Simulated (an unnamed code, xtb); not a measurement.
Ligand exchange: B(CH3)2(NH2) + NH3 → B(CH3)(NH2)2 + CH4

Species: B(CH3)2(NH2), singlet; NH3 (ammonia) `N`, singlet; B(CH3)(NH2)2, singlet; CH4 `C`, singlet. The partners trade CH3 for NH2: B–CH3 and H–NH2 bonds give way to B–NH2 and H–CH3.

Shapes, held fixed at every level: PBE0-D4/def2-TZVP. Programs: unnamed code, xtb 6.7.1. The zero-point and thermal change to 298 K, harmonic and unscaled (PBE0-D4/def2-TZVP), is 0.0 kJ/mol.

```
               level                   kind  ΔH(298 K) (kJ/mol)  less CCSD(T)/CBS estimate
            GFN0-xTB         semi-empirical              -184.6                      -96.3
         HF/def2-SVP           Hartree–Fock              -105.0                      -16.7
    SPW92/def2-TZVPP                    LDA               -93.0                       -4.7
r2SCAN-D4/def2-TZVPP               meta-GGA               -91.8                       -3.5
 B3LYP-D4/def2-TZVPP          global hybrid               -93.4                       -5.1
 BHLYP-D4/def2-TZVPP          global hybrid               -96.0                       -7.7
    CCSD(T)/def2-SVP  coupled cluster or CI               -96.4                       -8.1
CCSD(T)/CBS estimate  coupled cluster or CI               -88.3                        0.0
```

The highest level, CCSD(T)/CBS estimate, gives ΔH(298 K) = -88.3 kJ/mol; the levels span -184.6 to -88.3. GFN0-xTB strays far from the other rows. The column of differences is taken from that level and isn't an error. No measured value is set beside it here. The CBS estimate extrapolates MP2 from def2-TZVPP and def2-QZVPP and adds CCSD(T) − MP2 in the triple-zeta set, cores frozen.

Cost: PBE0-D4/def2-TZVP vibrational analysis in the unnamed code (4 runs, 4 to 12 atoms), 1.7 s to 3.2 min each on 2 threads. The times give a sense of scale. Some hosts were shared, and the unnamed code was a development build.
